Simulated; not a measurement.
Reactions of CH4OSZn, SMILES `O[CH2][Zn][SH]`.

Gas-phase electronic energies from the program, PBE0-D4/def2-TZVP geometries. CCSD(T)/CBS is the MP2 limit (def2-TZVPP, def2-QZVPP) plus CCSD(T) − MP2 in def2-TZVPP, frozen cores. Functionals use def2-TZVPP. For Ge outer-core shells are correlated without core-valence functions, which leaves a few kJ/mol of doubt a bond. Scalar relativity is left out up to krypton. Each species was taken in one conformer, which may not be the lowest.

```json
{"reaction": "`O[CH2][Zn][SH]` + `OC(F)(F)F` → `[OH][Zn][SH]` + `OCC(F)(F)F`", "ωB97M-V (eV)": "-0.86", "B2PLYP (eV)": "-0.91", "CCSD(T)/CBS(def2) (eV)": "-1.00"}
{"reaction": "`O[CH2][Zn][SH]` + `CNBO` → `O[CH2][ZnH]` + `OBNCS`", "ωB97M-V (eV)": "1.56", "B2PLYP (eV)": "1.63", "CCSD(T)/CBS(def2) (eV)": "1.64"}
{"reaction": "`O[CH2][Zn][SH]` + `[SH][GeH3]` → `[SH][Zn][SH]` + `O[CH2][GeH3]`", "ωB97M-V (eV)": "-0.64", "B2PLYP (eV)": "-0.62", "CCSD(T)/CBS(def2) (eV)": "-0.72"}
{"reaction": "`O[CH2][Zn][SH]` + `FC1=N[SiH2]1` → `O[CH2][Zn][F]` + `SC1=N[SiH2]1`", "ωB97M-V (eV)": "-0.23", "B2PLYP (eV)": "-0.35", "CCSD(T)/CBS(def2) (eV)": "-0.35"}
```

Largest T1 diagnostic: 0.016, for `SC1=N[SiH2]1`.

Wall-clock times of runs on species here (5 to 11 atoms): PBE0-D4/def2-TZVPP single point (13 runs), 0.8 to 5 s each; PBE0-D4/def2-TZVP vibrational analysis (11 runs), 33 s to 2.1 min each. They ran on 2 to 4 threads of various AMD EPYC and Arm Neoverse processors (where recorded). Some hosts were shared, and the program was a development build.
